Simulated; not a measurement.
CH$_{6}$BNOS, SMILES `COB(N)S` at its PBE0-D4/def2-TZVP geometry, where that method's forces vanish. The species carries charge 0 and has multiplicity 1.

```xyz
11

C    -1.6705   -0.1174    0.0119
O    -0.4086   -0.7222    0.1083
B     0.7773   -0.0534    0.0105
N     1.9571   -0.8040    0.1259
S     0.9512    1.7587   -0.2623
H    -1.8144    0.3625   -0.9622
H    -2.4222   -0.8994    0.1247
H    -1.8233    0.6254    0.8023
H     2.8780   -0.4116    0.0706
H     1.9288   -1.7972    0.2742
H    -0.3533    2.0586   -0.3040
```

Q: What forces (eV/Å) does r2SCAN-D4/def2-TZVPP give on these atoms? (Best estimate.)

A: Computed: 
```
C1  -0.301  0.108 -0.018
O2   0.119 -0.223  0.034
B3   0.029  0.095 -0.014
N4   0.091 -0.052  0.008
S5   0.017  0.080 -0.012
H6   0.005  0.005  0.003
H7   0.012  0.011 -0.002
H8   0.005  0.003 -0.004
H9   0.014 -0.008  0.001
H10  0.013 -0.018  0.003
H11 -0.004 -0.002  0.000
```

Wall-clock times of runs on this molecule (11 atoms): PBE0-D4/def2-TZVPP single point, 2.9 s; PBE0-D4/def2-TZVP vibrational analysis, 2.3 min. They ran on 4 threads of Arm Neoverse V1. The hosts were shared with other jobs. The program was a development build.
